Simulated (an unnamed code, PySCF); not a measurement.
Al(Me)2(F) (C2H6AlF), SMILES [CH3][Al]([CH3])[F].

Geometry optimised at PBE0-D3(BJ)/def2-SVP. The isomer is the one that the SMILES or the coordinates give; other isomers of the formula were not compared.

Vertical ionisation energy (IE) and electron affinity (EA) in eV. Rows of orbital energies are one-electron estimates. Where ΔSCF, EOM or ADC give a negative EA the extra electron is unbound and the value depends on the basis.

```csv
level,IE,EA
"−ε(HOMO), −ε(LUMO), M06-2X/def2-TZVP (PySCF)",9.14,-0.10
"−ε(HOMO), −ε(LUMO), PBE/def2-TZVP (PySCF)",6.64,1.10
"ΔSCF, PBE0/def2-SVPD (unnamed code), final states of multiplicity 2 and 2",10.14,-0.65
"ΔSCF, PBE/def2-SVPD (unnamed code), final states of multiplicity 2 and 2",9.85,-0.53
```

**Question.** What vertical singlet–triplet gap does ΔSCF give with PBE0/def2-SVPD (unnamed code) and with PBE/def2-SVPD (unnamed code)? (Estimate from the structure and the level; the computed values follow.)

**Answer.** 5.71 and 5.35 eV (triplet above singlet where positive).
